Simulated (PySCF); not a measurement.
Si(Cl)(F)2(NHMe) (CH4ClF2NSi), SMILES CN[Si](F)(F)Cl. Atoms are numbered in the order given.

```xyz
10

C     -2.3636     0.1525     0.7130
N     -0.9865     0.4601     1.0676
Si     0.3757     0.2671     0.0947
F      1.6751     0.1917     1.0403
F      0.6731     1.4743    -0.9317
Cl     0.2210    -1.4091    -1.0499
H     -2.8579    -0.4283     1.5089
H     -2.3795    -0.4640    -0.1977
H     -2.9631     1.0588     0.5190
H     -0.8626     0.9198     1.9637
```

Coordinates come from a ωB97X-D3(BJ)/def2-SVP optimisation. This is a generated structure with no PubChem entry under its InChIKey; it may be hypothetical. Other conformers were not sampled.

All values below come from PBE/def2-TZVP run with PySCF.

ESP charges are fitted to the potential on shells at 1.4 to 2.0 van der Waals radii. Atomic charges (e):

```
atom    IAO  Löwdin  meta-Löwdin  ESP fit
----  -----  ------  -----------  -------
C1    -0.31   -0.35        -0.24    -0.30
N2    -0.69   -0.08        -0.57    -0.42
Si3    1.57   -0.47         1.41     0.47
F4    -0.51    0.04        -0.47    -0.20
F5    -0.51    0.04        -0.48    -0.19
Cl6   -0.29    0.29        -0.27    -0.08
H7     0.15    0.12         0.12     0.12
H8     0.16    0.12         0.13     0.14
H9     0.14    0.11         0.11     0.13
H10    0.28    0.18         0.25     0.34
```

Problem. Give the Mayer and Wiberg (Löwdin basis) orders of the bonds. (The exact figures need the calculation; the answer reports its results.)

Solution. 
| bond | Mayer | Wiberg |
|---|---|---|
| C1–N2 | 0.96 | 1.40 |
| N2–Si3 | 1.27 | 1.49 |
| Si3–F4 | 1.17 | 1.73 |
| Si3–F5 | 1.18 | 1.73 |
| Si3–Cl6 | 1.20 | 1.85 |
| C1–H7 | 0.96 | 0.93 |
| C1–H8 | 0.96 | 0.91 |
| C1–H9 | 0.96 | 0.93 |
| N2–H10 | 0.90 | 0.88 |
